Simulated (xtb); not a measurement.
Level of theory: GFN2-xTB (xtb).

```
xtb start.xyz --ohess tight --gfn 2 --chrg 0 --uhf 0 --iterations 400

# start.xyz
3

C     -0.138824     0.475449     0.000000
F      1.078806    -0.188721     0.000000
H     -0.939982    -0.286728     0.000000
```

Output:

```
[...]
 * total energy  :    -7.2200773 Eh     change       -0.9885426E-12 Eh
   gradient norm :     0.0790280 Eh/α   predicted     0.0000000E+00 (-100.00%)
.............................. CYCLE    2 ..............................
 * total energy  :    -7.2246047 Eh     change       -0.4527458E-02 Eh
   gradient norm :     0.0400148 Eh/α   predicted    -0.3311704E-02 ( -26.85%)
.............................. CYCLE    3 ..............................
 * total energy  :    -7.2255613 Eh     change       -0.9565279E-03 Eh
   gradient norm :     0.0132685 Eh/α   predicted    -0.1276312E-02 (  33.43%)
.............................. CYCLE    4 ..............................
 * total energy  :    -7.2256630 Eh     change       -0.1017387E-03 Eh
   gradient norm :     0.0019102 Eh/α   predicted    -0.1155372E-03 (  13.56%)
.............................. CYCLE    5 ..............................
 * total energy  :    -7.2256649 Eh     change       -0.1950308E-05 Eh
   gradient norm :     0.0006883 Eh/α   predicted    -0.1866733E-05 (  -4.29%)
.............................. CYCLE    6 ..............................
 * total energy  :    -7.2256652 Eh     change       -0.2648827E-06 Eh
   gradient norm :     0.0000307 Eh/α   predicted    -0.1826635E-06 ( -31.04%)
   *** GEOMETRY OPTIMIZATION CONVERGED AFTER 6 ITERATIONS ***
  Final Singlepoint                |
           -------------------------------------------------

          ...................................................
          :                      SETUP                      :
          :.................................................:
          :  # basis functions                   9          :
          :  # atomic orbitals                   9          :
          :  # shells                            5          :
          :  # electrons                        12          :
          :  max. iterations                   400          :
          :  Hamiltonian                  GFN2-xTB          :
          :  restarted?                      false          :
          :  GBSA solvation                  false          :
          :  PC potential                    false          :
          :  electronic temp.          300.0000000     K    :
          :  accuracy                    1.0000000          :
          :  -> integral cutoff          0.2500000E+02      :
          :  -> integral neglect         0.1000000E-07      :
          :  -> SCF convergence          0.1000000E-05 Eh   :
          :  -> wf. convergence          0.1000000E-03 e    :
          :  Broyden damping             0.4000000          :
          :  net charge                          0          :
          :  unpaired electrons                  0          :
          ...................................................

 iter      E             dE          RMSdq      gap      omega  full diag
   1     -7.2545893 -0.725459E+01  0.614E-06    1.44       0.0  T
   2     -7.2545893 -0.532907E-14  0.409E-06    1.44   14109.4  T
   3     -7.2545893  0.444089E-14  0.553E-07    1.44  100000.0  T

   *** convergence criteria satisfied after 3 iterations ***

         #    Occupation            Energy/Eh            Energy/eV
      -------------------------------------------------------------
         1        2.0000           -0.8753751             -23.8202
         2        2.0000           -0.6421815             -17.4746
         3        2.0000           -0.5841953             -15.8968
         4        2.0000           -0.5762840             -15.6815
         5        2.0000           -0.5407481             -14.7145
         6        2.0000           -0.4151008             -11.2955 (HOMO)
         7                         -0.3620222              -9.8511 (LUMO)
         8                          0.1141884               3.1072
         9                          0.1729429               4.7060
      -------------------------------------------------------------
                  HL-Gap            0.0530786 Eh            1.4443 eV
             Fermi-level           -0.3885615 Eh          -10.5733 eV


         :::::::::::::::::::::::::::::::::::::::::::::::::::::
         ::                     SUMMARY                     ::
         :::::::::::::::::::::::::::::::::::::::::::::::::::::
         :: total energy              -7.225665214386 Eh    ::
         :: gradient norm              0.000030272895 Eh/a0 ::
         :: HOMO-LUMO gap              1.444342541556 eV    ::
         ::.................................................::
         :: SCC energy                -7.254589339846 Eh    ::
         :: -> isotropic ES           -0.001382250083 Eh    ::
         :: -> anisotropic ES         -0.000225619100 Eh    ::
         :: -> anisotropic XC          0.002826215153 Eh    ::
         :: -> dispersion             -0.000383941317 Eh    ::
         :: repulsion energy           0.028924125460 Eh    ::
         :: add. restraining           0.000000000000 Eh    ::
         :: total charge               0.000000000000 e     ::
         :::::::::::::::::::::::::::::::::::::::::::::::::::::

           -------------------------------------------------
          |                Numerical Hessian                |
           -------------------------------------------------
step length          :   0.00500
SCC accuracy         :   0.30000
Hessian scale factor :   1.00000
frozen atoms in %    :   0.00000    0
RMS gradient         :   0.00003
estimated CPU  time      0.00 min
estimated wall time      0.00 min

writing file <hessian>.

 projected vibrational frequencies (cm⁻¹)
eigval :       -0.00    -0.00     0.00     0.00     0.00     0.00
eigval :     1242.21  1329.66  2759.18
           -------------------------------------------------
          |                Property Printout                |
           -------------------------------------------------

    * Orbital Energies and Occupations

         #    Occupation            Energy/Eh            Energy/eV
      -------------------------------------------------------------
         1        2.0000           -0.8753751             -23.8202
         2        2.0000           -0.6421815             -17.4746
         3        2.0000           -0.5841953             -15.8968
         4        2.0000           -0.5762840             -15.6815
         5        2.0000           -0.5407481             -14.7145
         6        2.0000           -0.4151007             -11.2955 (HOMO)
         7                         -0.3620221              -9.8511 (LUMO)
         8                          0.1141884               3.1072
         9                          0.1729429               4.7060
      -------------------------------------------------------------
                  HL-Gap            0.0530786 Eh            1.4443 eV
             Fermi-level           -0.3885614 Eh          -10.5733 eV

     #   Z          covCN         q      C6AA      α(0)
     1   6 C        1.705    -0.003    31.499     9.088
     2   9 F        0.785    -0.064     9.920     3.720
     3   1 H        0.921     0.067     2.120     2.277

 Mol. C6AA /au·bohr⁶  :        102.552820
 Mol. C8AA /au·bohr⁸  :       2292.255778
 Mol. α(0) /au        :         15.085450

Wiberg/Mayer (AO) data.
largest (>0.10) Wiberg bond orders for each atom

 ---------------------------------------------------------------------------
     #   Z sym  total        # sym  WBO       # sym  WBO       # sym  WBO
 ---------------------------------------------------------------------------
     1   6 C    2.357 --     2 F    1.379     3 H    0.978
     2   9 F    1.397 --     1 C    1.379
     3   1 H    0.996 --     1 C    0.978
 ---------------------------------------------------------------------------

Topologies differ in total number of bonds
Writing topology from bond orders to xtbtopo.mol

molecular dipole:
                 x           y           z       tot (Debye)
 q only:       -0.237      -0.019       0.000
   full:       -0.214      -0.487       0.000       1.352
molecular quadrupole (traceless):
                xx          xy          yy          xz          yz          zz
 q only:       -0.043       0.160       0.030      -0.000      -0.000       0.013
  q+dip:       -0.066       1.294      -0.492      -0.000      -0.000       0.558
   full:       -0.301       1.020      -1.438       0.000       0.000       1.739

           -------------------------------------------------
          |                Geometry Summary                 |
Molecule has the following symmetry elements: (sigma)
It seems to be the Cs point group
           -------------------------------------------------

      molecular mass/u    :       32.0170798
   center of mass at/Å    :        0.5346132       0.0626134      -0.0000020
  moments of inertia/u·Å² :        0.1015602E+01   0.1371046E+02   0.1472606E+02
rotational constants/cm⁻¹ :        0.1659867E+02   0.1229546E+01   0.1144748E+01

           -------------------------------------------------
          |               Frequency Printout                |
           -------------------------------------------------
 projected vibrational frequencies (cm⁻¹)
eigval :       -0.00    -0.00     0.00     0.00     0.00     0.00
eigval :     1242.21  1329.66  2759.18
 reduced masses (amu)
   1: 15.28   2: 17.65   3: 12.01   4: 11.90   5: 18.75   6:  1.01   7: 10.36   8:  7.32
   9:  1.78
 IR intensities (km·mol⁻¹)
   1:  0.05   2:  1.56   3:  9.78   4:  3.09   5:  0.92   6: 65.85   7:132.36   8:  9.41
   9: 69.83
 Raman intensities (Ä⁴*amu⁻¹)
   1:  0.00   2:  0.00   3:  0.00   4:  0.00   5:  0.00   6:  0.00   7:  0.00   8:  0.00
   9:  0.00
 output can be read by thermo (or use thermo option).
 writing <g98.out> molden fake output.
 recommended (thermochemical) frequency scaling factor: 1.0
           -------------------------------------------------
          |             Thermodynamic Functions             |
           -------------------------------------------------

cs  symmetry found (for desy threshold:  0.10E+00) used in thermo

          ...................................................
          :                      SETUP                      :
          :.................................................:
          :  # frequencies                           3      :
          :  # imaginary freq.                       0      :
          :  linear?                             false      :
          :  only rotor calc.                    false      :
          :  symmetry                               cs      :
          :  rotational number                       1      :
          :  scaling factor                  1.0000000      :
          :  rotor cutoff                   50.0000000 cm⁻¹ :
          :  imag. cutoff                  -20.0000000 cm⁻¹ :
          :.................................................:

    mode    ω/cm⁻¹     T·S(HO)/kcal·mol⁻¹    T·S(FR)/kcal·mol⁻¹   T·S(vib)
   ------------------------------------------------------------------------
   ------------------------------------------------------------------------

   temp. (K)  partition function   enthalpy   heat capacity  entropy
                                   cal/mol     cal/K/mol   cal/K/mol   J/K/mol
 298.15  VIB   1.00                   15.111      0.314      0.059
         ROT  0.109E+04              888.752      2.981     16.887
         INT  0.110E+04              903.863      3.295     16.946
         TR   0.175E+27             1481.254      4.968     36.307
         TOT                        2385.1172     8.2627    53.2523   222.8077

       T/K    H(0)-H(T)+PV         H(T)/Eh          T*S/Eh         G(T)/Eh
   ------------------------------------------------------------------------
    298.15    0.380093E-02    0.159460E-01    0.253019E-01   -0.935593E-02
   ------------------------------------------------------------------------

         :::::::::::::::::::::::::::::::::::::::::::::::::::::
         ::                  THERMODYNAMIC                  ::
         :::::::::::::::::::::::::::::::::::::::::::::::::::::
         :: total free energy          -7.235021147002 Eh   ::
         ::.................................................::
         :: total energy               -7.225665214386 Eh   ::
         :: zero point energy           0.012145040796 Eh   ::
         :: G(RRHO) w/o ZPVE           -0.021500973412 Eh   ::
         :: G(RRHO) contrib.           -0.009355932616 Eh   ::
         :::::::::::::::::::::::::::::::::::::::::::::::::::::

optimized geometry written to: xtbopt.xyz

           -------------------------------------------------
          | TOTAL ENERGY               -7.225665214386 Eh   |
          | TOTAL ENTHALPY             -7.209719247411 Eh   |
          | TOTAL FREE ENERGY          -7.235021147002 Eh   |
          | GRADIENT NORM               0.000030250918 Eh/α |
          | HOMO-LUMO GAP               1.444342703582 eV   |
           -------------------------------------------------

------------------------------------------------------------------------
```

Cost: roughly 0.03 core-seconds.
